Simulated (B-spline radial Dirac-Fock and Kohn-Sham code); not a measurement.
## Form factor and incoherent scattering function of Pu⁹²⁺

System: plutonium as Pu⁹²⁺, 1s2.

Model: relativistic Hartree-Fock (Dirac-Fock) wave functions, averaged over the configuration. Program: a radial finite-basis atomic code. f₀ is the Fourier transform of the spherical electron density, S the Waller-Hartree incoherent function, and s = sin θ/λ.

| s (Å⁻¹) | f₀ | S |
| --- | --- | --- |
| 0 | 2.000 | 0.000 |
| 0.05 | 2.000 | 0.000 |
| 0.1 | 2.000 | 0.000 |
| 0.15 | 2.000 | 0.000 |
| 0.2 | 2.000 | 0.000 |
| 0.25 | 2.000 | 0.000 |
| 0.3 | 2.000 | 0.001 |
| 0.35 | 2.000 | 0.001 |
| 0.4 | 1.999 | 0.001 |
| 0.45 | 1.999 | 0.001 |
| 0.5 | 1.999 | 0.002 |
| 0.6 | 1.999 | 0.003 |
| 0.7 | 1.998 | 0.004 |
| 0.8 | 1.998 | 0.005 |
| 0.9 | 1.997 | 0.006 |
| 1 | 1.996 | 0.007 |
| 1.1 | 1.996 | 0.009 |
| 1.2 | 1.995 | 0.010 |
| 1.4 | 1.993 | 0.014 |
| 1.6 | 1.991 | 0.018 |
| 1.8 | 1.988 | 0.023 |
| 2 | 1.986 | 0.028 |
| 2.5 | 1.978 | 0.044 |
| 3 | 1.968 | 0.063 |
| 3.5 | 1.957 | 0.085 |
| 4 | 1.944 | 0.111 |
| 5 | 1.914 | 0.169 |
| 6 | 1.878 | 0.237 |

f₀ starts at the number of electrons, 2. The sum of ⟨r²⟩ over the electrons is 0.0004872 bohr².

Values without a named source are computed, but for edge energies of neutral atoms, which are taken from tables.
